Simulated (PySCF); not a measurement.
## Peak assignment

Bonds (- single, = double, # triple, : aromatic): C1-C2, C2=C3, C3-C4, C4=C5, C5-F6, C5-Si7, Si7-C8, C8=C9, C9-Cl10, C9-C4. C1 carries H11, H12, H13; C2 carries H14; C3 carries H15; Si7 carries H16, H17; C8 carries H18. Stereochemistry as in C/C=C\C1=C(F)[SiH2]C=C1Cl.

Relativity neglected, no solvent, a single conformation, averaged over atoms made equivalent by symmetry, fast rotation or ring inversion. Geometry: GFN2-xTB; NMR shieldings at PBE0/pcSseg-1/GIAO; PySCF.

Shifts are taken against calculated references (same method and geometry level): 13C (186.93 ppm), 1H (31.72 ppm) vs TMS.

(1) Assign these signals to the numbered atoms. 13C{1H} NMR (computed): δ 178.8 (C), 161.0 (C), 142.8 (CH), 140.2 (C), 128.1 (CH), 114.2 (CH), 20.4 (CH3).

(2) Assign these signals to the numbered atoms. 1H NMR (400 MHz, computed): δ 6.34 (m, 1H), 6.28 (m, 1H), 5.53 (m, 1H), 4.69 (m, 2H), 1.85 (d, 3H).

## Answers

(1) 
178.8 → C5, fully substituted alkene carbon
161.0 → C9, fully substituted alkene carbon: as expected for a trigonal carbon in a double bond
142.8 → C2, alkene CH: an sp2 carbon of a C=C bond
140.2 → C4, fully substituted alkene carbon: an sp2 carbon of a C=C bond
128.1 → C3, alkene CH: the olefinic region
114.2 → C8, alkene CH
20.4 → C1, allylic methyl carbon: a saturated carbon with 1 carbon neighbour and no heteroatom attached

(2) 
| δ (ppm) | atoms | environment | reason |
| --- | --- | --- | --- |
| 6.34 | H15 | hydrogen on an alkene CH | attached to an sp2 carbon and in the plane of the double bond |
| 6.28 | H14 | hydrogen on an alkene CH | – |
| 5.53 | H18 | hydrogen on an alkene CH | – |
| 4.69 | H16/H17 | hydrogen on a silicon bonded to 2 C, in a 5-membered ring | – |
| 1.85 | H11/H12/H13 | hydrogen on an allylic methyl carbon | allylic position |

H15 and H14 lie closer than the usual error of such a calculation, so a measured spectrum could show them in the other order.

Carbons that carry Cl, above all several Cl atoms, come out too deshielded, partly because spin–orbit coupling is missing. Splittings by 19F in the carbon and heteronuclear signals aren't shown, as no couplings were computed. Shifts are as computed. Against solution values, carbons near 30 ppm lie about +3 ppm off and those near 130 ppm about +5 ppm; carbons on Cl a further +6 ppm. Of 1309 compounds with measured shifts, 239 miss one by over three times the rms of a fit or turn the order of signals round; such compounds aren't used in these exercises. No couplings were computed; multiplicities are counted from neighbouring protons, with m where these are inequivalent, close in shift, in a saturated or five-membered ring or joined by F or P, and br s for small geminal =CH2 splittings.

The PBE0/pcSseg-1 NMR shielding run behind this (18 atoms in its input) took 1.7 min on one thread of Arm Neoverse N1, with a peak memory of 1.1 GiB. The host was shared, so the time is rough.
